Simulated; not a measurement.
Reaction (formal exchange of groups at a B–O bond): `OB[SiH2][AlH2]` + `C[SiH3]` → `[AlH2][SiH2]BC[SiH3]` + H₂O

Isolated molecules relaxed with PBE0-D4/def2-TZVP; ΔE leaves out vibrations. CBS: MP2 limit from def2 TZ/QZ plus the TZ coupled-cluster correction, frozen cores. This one scheme is used for every species. DFT in def2-TZVPP. Each species was taken in one conformer, which may not be the lowest.

`OB[SiH2][AlH2]`:

```xyz
10

O     0.365   -1.394    1.881
B     0.579   -0.164    1.361
Si   -0.794    0.638    0.116
Al   -0.127    0.105   -2.185
H     1.085   -1.707    2.437
H     1.612    0.408    1.606
H    -0.778    2.125    0.266
H    -2.176    0.152    0.396
H     1.163    0.787   -2.817
H    -0.929   -0.951   -3.062
```

`C[SiH3]`:

Z-matrix (Å, degrees):
```
C
Si 1 1.871
H 1 1.092 2 110.8
H 1 1.092 2 110.8 3 -120.0
H 1 1.092 2 110.8 3 120.0
H 2 1.488 1 110.7 3 -179.9
H 2 1.488 1 110.7 3 -59.9
H 2 1.488 1 110.7 3 60.1
```

`[AlH2][SiH2]BC[SiH3]`:

Z-matrix (Å, degrees):
```
Si
B 1 1.996
Al 1 2.459 2 102.8
H 1 1.491 2 114.1 3 -118.7
H 1 1.495 2 113.0 3 116.1
C 2 1.536 1 122.8 3 -94.6
H 2 1.201 1 118.3 3 84.5
H 3 1.589 1 121.6 2 -97.6
H 3 1.590 1 119.6 2 80.2
Si 6 1.899 2 105.1 1 -93.2
H 6 1.095 2 116.0 1 21.1
H 6 1.095 2 115.1 1 152.0
H 10 1.485 6 110.5 2 66.0
H 10 1.486 6 108.6 2 -174.3
H 10 1.486 6 111.0 2 -54.8
```

H₂O:

```xyz
3

O     0.243   -0.226    0.204
H     0.337    0.710    0.013
H    -0.580   -0.484   -0.217
```

| level | ΔE (kJ/mol) |
| --- | --- |
| PBE0-D4 | 107.5 |
| HF/def2-TZVPP | 135.0 |

(1) What does CCSD(T)/CBS give? (Estimate.)

Largest T1 diagnostic among the species: 0.015.

Results:

(1) Computed: +107.6 kJ/mol. The listed levels differ from it by -0.1, 27.4 kJ/mol.

The D4 term adds −12.0 kJ/mol with B3LYP and −6.9 kJ/mol with PBE0; it sums over pairs of atoms, weighted by their polarisabilities, and B3LYP, whose exchange is more repulsive, gets the larger term. In def2-TZVPP, CCSD(T) changes the Hartree–Fock value by −22.4 kJ/mol (the triples alone add −2.8 kJ/mol) and MP2 changes it by −25.5 kJ/mol.

B3LYP here is the variant with VWN-RPA as its local correlation; programs differ in this.

CCSD(T)/CBS has its own doubt, a few kJ/mol and more with outer-core shells, so smaller differences from it don't rank the levels.

Wall times of runs on species here (3 to 15 atoms): PBE0-D4/def2-TZVPP single point (4 runs), 0.2 to 5 s each; PBE0-D4/def2-TZVP relaxation (4 runs), 0.8 to 83 s each; CCSD(T)/def2-TZVPP single point (4 runs), 0.3 s to 17 min each; PBE0-D4/def2-TZVP vibrational analysis (3 runs), 0.8 to 63 s each. They ran on 2 to 4 threads of AMD EPYC 9B45 or Arm Neoverse V2 (where recorded). Some hosts were shared with other jobs. The program was a development build.
